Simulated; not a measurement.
A set of 12 reactions (group exchange), with CCSD(T)/CBS values in kJ/mol:

```
                                                                 reaction     ΔE
                           `CC[SiH2]CS` + SiH₄ → `CC[SiH2][SiH3]` + CH₃SH   -0.9
  `[OH][GeH]([F])[GeH3]` + `CCN` → `N[CH2][GeH3]` + `[CH3][GeH]([OH])[F]`    7.7
             `[CH3][GaH][CH3]` + `[SiH3]OP` → `C[SiH2]OP` + `[CH3][GaH2]`  -12.8
                  `[F][Al]([F])[CH]1CC1` + CH₄ → `CC1CC1` + `[F][AlH][F]`   49.7
`C#CCC[SiH3]` + `C=[CH][Al]([F])[F]` → `C=[CH][Al]([F])[SiH3]` + `C#CCCF`  257.8
 `[OH][Ga]([F])[SH]` + `CC(=O)N(C)C` → `C[N](C)[Ga]([F])[SH]` + `CC(=O)O`   28.3
                      `C#C[SiH2]CC` + `C=C=CN` → `C#C[SiH2]N` + `C=C=CCC`  -87.7
                      `CC(O)N[SiH3]` + `C1CC1` → `[SiH3]C1CC1` + `CC(N)O`   42.2
          `C[S][AlH][OH]` + `CO[CH2][AlH2]` → `[OH][AlH][AlH2]` + `COCSC`  114.5
                            `NB(O)[TeH]` + `C=C=O` → `O=C=C[TeH]` + `NBO`   52.2
                    `BCCl` + `[CH3][GeH2][F]` → `B[CH2][GeH2][F]` + `CCl`  -17.5
                              `BOC[SiH3]` + `CCBr` → `[SiH3]CCBr` + `BOC`  -10.5
```

Program: an electronic-structure code. Geometries: PBE0-D4/def2-TZVP. ΔE: electronic, gas phase. CBS: MP2 limit from def2 TZ/QZ plus the TZ coupled-cluster correction, frozen cores. This one scheme is used for every species. Functionals use def2-TZVPP. B3LYP here is the variant with VWN-RPA as its local correlation; programs differ in this. def2 core potentials past Kr. For Br, Ga, Ge, Te outer-core shells are correlated without core-valence functions, which leaves a few kJ/mol of doubt a bond. Scalar relativity is left out up to krypton. Each species was taken in one conformer, which may not be the lowest.

**Question.** Give the mean, mean absolute and largest difference (level minus CCSD(T)/CBS, kJ/mol) for: PBE-D4, r2SCAN-D4, B3LYP-D4, ωB97X-V, ωB97M-V, PBE, r2SCAN, B3LYP, HF/def2-TZVPP, MP2/def2-TZVPP, SCS-MP2/def2-TZVPP, CCSD/def2-TZVPP, HF/def2-QZVPP, CCSD/CBS(def2). (An estimate is asked.)

**Answer.** The program gave:
| level | mean | mean absolute | largest |
| --- | --- | --- | --- |
| PBE-D4 | -2.5 | 8.9 | -29.9 |
| r2SCAN-D4 | 0.6 | 4.6 | -10.7 |
| B3LYP-D4 | 0.7 | 4.3 | -11.6 |
| ωB97X-V | -1.1 | 4.3 | -15.5 |
| ωB97M-V | 1.4 | 3.3 | 9.4 |
| PBE | -2.8 | 9.2 | -31.4 |
| r2SCAN | 0.5 | 4.6 | -11.0 |
| B3LYP | 0.2 | 5.2 | -14.1 |
| HF/def2-TZVPP | -0.8 | 5.5 | 11.1 |
| MP2/def2-TZVPP | 1.8 | 4.0 | 14.2 |
| SCS-MP2/def2-TZVPP | 0.6 | 3.0 | 6.9 |
| CCSD/def2-TZVPP | -0.8 | 1.5 | -4.4 |
| HF/def2-QZVPP | -0.5 | 5.5 | 11.7 |
| CCSD/CBS(def2) | 0.1 | 1.1 | -2.2 |

The largest T1 diagnostic in the set is 0.016, for `C=C=O` (customary mark 0.02).

CCSD(T)/CBS is a level of theory with its own doubt, and the functionals carry their triple-zeta basis error, so these figures describe this set and don't rank the functionals.

Wall-clock times of runs on species here (4 to 15 atoms): PBE-D4/def2-TZVPP single point (48 runs), 0.3 to 9.5 s each on 2 to 4 threads, plus one NVIDIA H100 GPU for 3 of the runs; wB97X-V/def2-TZVPP single point (48 runs), 0.75 to 14 s each on 2 to 4 threads, plus one NVIDIA H100 GPU for 3 of the runs; CCSD(T)/def2-QZVPP single point (8 runs), 4.8 to 61 s each on 2 to 4 threads, plus one NVIDIA H100 GPU for 3 of the runs; PBE0-D4/def2-TZVP vibrational analysis (38 runs), 1.7 s to 5.4 min each on 2 to 4 threads, plus one NVIDIA H100 GPU for one of the runs. They ran on various AMD EPYC, Arm Neoverse and Intel Xeon processors (where recorded). Some hosts and some GPUs were shared, and the program was a development build.
